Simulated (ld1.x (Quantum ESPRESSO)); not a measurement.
## selenium: PAW pseudisation with BLYP, scalar-relativistic reference atom.

ld1.x (Quantum ESPRESSO) 7.5 input, shortened:

```
&input
   title='Se', zed=34., rel=1, dft='BLYP', iswitch=3,
   config='[Ar] 3d10 4s1.5 4p4.5'
 /
 &inputp
   pseudotype=3, lpaw=.true., tm=.true., lloc=-2, rcloc=2.00,
   nlcc=.true., new_core_ps=.true.,
   which_augfun='BESSEL', rmatch_augfun=0.85
 /
6
4S  1  0   1.50   0.00  1.50  1.70  0.0
4S  1  0   0.00   0.85  1.50  1.70  0.0
4P  2  1   4.50   0.00  1.80  2.25  0.0
4P  2  1   0.00   4.05  1.80  2.25  0.0
3D  3  2  10.00   0.00  0.90  1.25  0.0
3D  3  2   0.00  -3.00  0.90  1.25  0.0
 &test
   configts(1)='3d10 4s1.5 4p4.5'
 /
```

All-electron outer shells of the reference configuration (BLYP, scalar-relativistic, ld1.x):

| shell | level (eV) | outermost node (bohr) | outermost maximum (bohr) |
| --- | --- | --- | --- |
| 3s | -213.97 | 0.24 | 0.50 |
| 3p | -153.55 | 0.21 | 0.50 |
| 3d | -53.80 | – | 0.45 |
| 4s | -17.62 | 0.70 | 1.49 |
| 4p | -6.67 | 0.74 | 1.80 |

(1) Estimate the cutoffs (Ry, on a coarse ladder) from which the occupation-weighted sum of valence levels, in a spherical-Bessel basis at the reference potential, stays within 10 and 1 mRy of its value at 400 Ry.

(2) What does a ghost test show?

(3) Is the overlap operator S = 1 + Σ q|β⟩⟨β| positive definite (Bessel basis up to 400 Ry)?

(4) Which valence shell sets the plane-wave cutoff?

(5) Tests: 3d10 4s2 4p4; 3d10 4s2 4p3; 3d10 4s2 4p2; 3d10 4s2 4p3.5; 3d10 4s1 4p5; 3d10 4s1 4p4; 3d10 4s2 4p4.3. Which has the largest error in its energy relative to the reference configuration, and how large is it?

## Answers

(1) 90 Ry and 160 Ry.

(2) No extra level below or beside the all-electron valence levels (s, p, d, f tested).

(3) Yes: its lowest eigenvalue is 0.38 (s channel).

(4) 3d: its level needs 90 Ry to come within 1 mRy, against 15 Ry for 4p.

(5) 3d10 4s2 4p2, with +1.0 meV (all-electron minus pseudo) on +25.50 eV.

The calculation behind this took 1.9 s on one thread (processor not recorded).
